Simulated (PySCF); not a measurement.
CH2F, charge +1, singlet, at a GFN2-xTB geometry (a state made from the parent by changing its charge), with bond 3-1 at 1.3 times its length; PBE/def2-SV(P) in PySCF.

PySCF was given this input:
```python
from pyscf import gto, scf, dft

mol = gto.Mole()
mol.atom = '''
    C    -0.585951    0.050918   -0.003303
    F     0.635927   -0.055261    0.003585
    H    -1.369426   -1.158932   -0.001952
    H    -1.019013    1.071576   -0.010181
'''
mol.basis = 'def2-sv(p)'
mol.charge = 1
mol.spin = 0
mol.verbose = 4
mol.build()

mf = dft.RKS(mol)
mf.xc = 'pbe'
mf.DIIS = scf.ADIIS
mf.kernel()
```

Problem. What does PySCF print? Leave out banner, timings and long lists.

Solution. 
```
PySCF version 2.14.0

[INPUT] verbose = 4
[INPUT] num. atoms = 4
[INPUT] num. electrons = 16
[INPUT] charge = 1
[INPUT] spin (= nelec alpha-beta = 2S) = 0
[INPUT] symmetry False subgroup None
[INPUT] Mole.unit = angstrom
[INPUT] Symbol           X                Y                Z      unit          X                Y                Z       unit  Magmom
[INPUT]  1 C     -0.585951000000   0.050918000000  -0.003303000000 AA   -1.107286912415   0.096221074811  -0.006241765389 Bohr   0.0
[INPUT]  2 F      0.635927000000  -0.055261000000   0.003585000000 AA    1.201727865216  -0.104428155370   0.006774668157 Bohr   0.0
[INPUT]  3 H     -1.369426000000  -1.158932000000  -0.001952000000 AA   -2.587840087859  -2.190064076994  -0.003688745395 Bohr   0.0
[INPUT]  4 H     -1.019013000000   1.071576000000  -0.010181000000 AA   -1.925655487371   2.024985161657  -0.019239301674 Bohr   0.0

nuclear repulsion = 33.0585535659859
number of shells = 16
number of NR pGTOs = 56
number of NR cGTOs = 32
basis = def2-sv(p)
ecp = {}

******** <class 'pyscf.dft.rks.RKS'> ********
method = RKS
initial guess = minao
damping factor = 0
level_shift factor = 0
DIIS = <class 'pyscf.scf.diis.ADIIS'>
diis_start_cycle = 1
diis_space = 8
diis_damp = 0
SCF conv_tol = 1e-09
SCF conv_tol_grad = None
SCF max_cycles = 50
direct_scf = True
direct_scf_tol = 1e-13
XC library pyscf.dft.libxc version 7.1.2
    S. Lehtola, C. Steigemann, M. J. T. Oliveira, and M. A. L. Marques,  SoftwareX 7, 1–5 (2018)
XC functionals = pbe
    J. P. Perdew, K. Burke, and M. Ernzerhof,  Phys. Rev. Lett. 77, 3865 (1996)
    J. P. Perdew, K. Burke, and M. Ernzerhof,  Phys. Rev. Lett. 78, 1396 (1997)
    J. P. Perdew, K. Burke, and M. Ernzerhof,  Phys. Rev. Lett. 77, 3865 (1996)
    J. P. Perdew, K. Burke, and M. Ernzerhof,  Phys. Rev. Lett. 78, 1396 (1997)
radial grids:
    Treutler-Ahlrichs [JCP 102, 346 (1995); DOI:10.1063/1.469408] (M4) radial grids

becke partition: Becke, JCP 88, 2547 (1988); DOI:10.1063/1.454033
pruning grids: <function nwchem_prune>
grids dens level: 3
symmetrized grids: False
atomic radii adjust function: <function treutler_atomic_radii_adjust>
small_rho_cutoff = 0
Set gradient conv threshold to 3.16228e-05
Initial guess from minao.
tot grids = 48000
init E= -138.893912737291
  HOMO = -0.326075120421291  LUMO = -0.140158528541864  gap/eV = 5.05905
cycle= 1 E= -138.388966579976  delta_E= 0.505  |g|= 0.481  |ddm|=  1.8
  HOMO = -0.643938216249932  LUMO = -0.547176270230195  gap/eV = 2.63303
cycle= 2 E= -138.113977517503  delta_E= 0.275  |g|= 1.32  |ddm|= 1.13
  HOMO = -0.655982957125433  LUMO = -0.519690110647436  gap/eV = 3.70872
cycle= 3 E= -138.426699062111  delta_E= -0.313  |g|= 0.275  |ddm|= 0.596
  HOMO = -0.624647568177862  LUMO = -0.461320616075871  gap/eV = 4.44435
cycle= 4 E= -138.441665414584  delta_E= -0.015  |g|= 0.118  |ddm|= 0.326
  HOMO = -0.631145723467005  LUMO = -0.483881345570695  gap/eV = 4.00727
cycle= 5 E= -138.443356118053  delta_E= -0.00169  |g|= 0.0965  |ddm|= 0.166
  HOMO = -0.631326840975212  LUMO = -0.477269814848446  gap/eV = 4.19211
cycle= 6 E= -138.444883855929  delta_E= -0.00153  |g|= 0.0548  |ddm|= 0.0867
  HOMO = -0.626343130524364  LUMO = -0.472659961800651  gap/eV = 4.18193
cycle= 7 E= -138.444832837778  delta_E= 5.1e-05  |g|= 0.0559  |ddm|= 0.0628
  HOMO = -0.630108585477035  LUMO = -0.477759014522351  gap/eV = 4.14564
cycle= 8 E= -138.445362679469  delta_E= -0.00053  |g|= 0.0118  |ddm|= 0.0378
  HOMO = -0.628771126497801  LUMO = -0.473974879680481  gap/eV = 4.21222
cycle= 9 E= -138.445278894998  delta_E= 8.38e-05  |g|= 0.0231  |ddm|= 0.0268
  HOMO = -0.629153272360164  LUMO = -0.475493091138397  gap/eV = 4.18131
cycle= 10 E= -138.445395312321  delta_E= -0.000116  |g|= 0.00404  |ddm|= 0.0132
  HOMO = -0.629767917449144  LUMO = -0.476767910808093  gap/eV = 4.16334
cycle= 11 E= -138.445397214277  delta_E= -1.9e-06  |g|= 0.00323  |ddm|= 0.00753
  HOMO = -0.629446873180922  LUMO = -0.476119893796528  gap/eV = 4.17224
cycle= 12 E= -138.445400514615  delta_E= -3.3e-06  |g|= 0.000407  |ddm|= 0.00376
  HOMO = -0.629532569644356  LUMO = -0.476294437198015  gap/eV = 4.16982
cycle= 13 E= -138.445400449471  delta_E= 6.51e-08  |g|= 0.000635  |ddm|= 0.000999
  HOMO = -0.629500159562897  LUMO = -0.476215955053482  gap/eV = 4.17108
cycle= 14 E= -138.445400560822  delta_E= -1.11e-07  |g|= 0.000149  |ddm|= 0.000503
  HOMO = -0.629466108351167  LUMO = -0.476167253671476  gap/eV = 4.17147
cycle= 15 E= -138.445400551964  delta_E= 8.86e-09  |g|= 0.000264  |ddm|= 0.000318
  HOMO = -0.629478477777191  LUMO = -0.476182080730461  gap/eV = 4.17141
cycle= 16 E= -138.445400564719  delta_E= -1.28e-08  |g|= 7.27e-05  |ddm|= 0.000131
  HOMO = -0.629484586844428  LUMO = -0.476192206151155  gap/eV = 4.17130
cycle= 17 E= -138.445400566143  delta_E= -1.42e-09  |g|= 1.31e-05  |ddm|= 5.83e-05
  HOMO = -0.629487279151415  LUMO = -0.476196847345888  gap/eV = 4.17125
cycle= 18 E= -138.445400566131  delta_E= 1.2e-11  |g|= 1.33e-05  |ddm|= 2.58e-05
  HOMO = -0.62948426420865  LUMO = -0.476191008332774  gap/eV = 4.17132
Extra cycle  E= -138.445400566078  delta_E= 5.32e-11  |g|= 1.86e-05  |ddm|= 3.32e-05
converged SCF energy = -138.445400566078
```
